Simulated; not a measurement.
## Two structures, one formula

The two ends of one reaction step of C2H6BCl, singlet (PBE0-D4/def2-TZVP).

A:

```xyz
10
angstrom
B 0.0846 0.4039 -0.3232
C 0.3287 0.6212 1.1997
C -0.3960 -0.9416 -0.9433
H 0.5046 -1.5278 -1.1757
Cl 0.3709 1.7685 -1.4151
H 1.0653 1.3934 1.4251
H -0.6240 0.9579 1.6328
H 0.5893 -0.3045 1.7187
H -0.9779 -1.5429 -0.2404
H -0.9455 -0.8278 -1.8785
```

B:

B1  (-0.437, 0.385, -1.659)
C2  (0.745, 0.267, 1.626)
C3  (-1.022, -0.861, -1.584)
H4  (1.197, -0.361, 0.857)
Cl5  (0.267, 1.905, -1.778)
H6  (1.224, 1.246, 1.624)
H7  (-0.321, 0.383, 1.429)
H8  (0.881, -0.203, 2.599)
H9  (-0.982, -1.467, -0.687)
H10  (-1.552, -1.294, -2.426)
(Å)

Program: an electronic-structure code. Basis: def2-TZVPP. Cores are frozen in the correlated methods. B3LYP uses VWN-RPA correlation.

Task: Which structure is lower at CCSD(T), and by how much? (Judge from chemistry; the value comes from the calculation.)

Result: Computed: A, by 2.293 eV (electronic energy, against the other). By their contacts, A is C₂H₆BCl ([CH3][B]([CH3])[Cl]) and B is a complex of CH₂BCl ([CH2][B][Cl]) + CH₄.

All methods give the same order:

```tsv
method	E(B) − E(A) (eV)
SPW92	2.534
PBE-D4	2.258
BLYP-D4	2.054
r2SCAN-D4	2.323
B97M-V	2.255
PBE0-D4	2.415
B3LYP-D4	2.203
r2SCAN0-D4	2.437
BHLYP-D4	2.364
CAM-B3LYP-D4	2.317
wB97X-V	2.422
wB97M-V	2.326
B2PLYP	2.240
PBE-QIDH	2.495
RPA on PBE	2.210
HF	2.308
MP2	2.363
CCSD	2.320
CCSD(T)	2.293
```

The T1 diagnostic stays at or below 0.012.

Labels in which every atom is bracketed show which atoms are joined, not bond orders.

For scale, one of the runs: CCSD(T)/def2-TZVPP, 219 basis functions, launched by `dft run in.yaml --threads 4 --pin off --events-out ev --progress --plain --max-ram 9574MiB`. Time: 58 s of wall clock on 4 CPU threads of an Arm Neoverse V1; the host was shared. Peak host memory: 3.4 GiB.
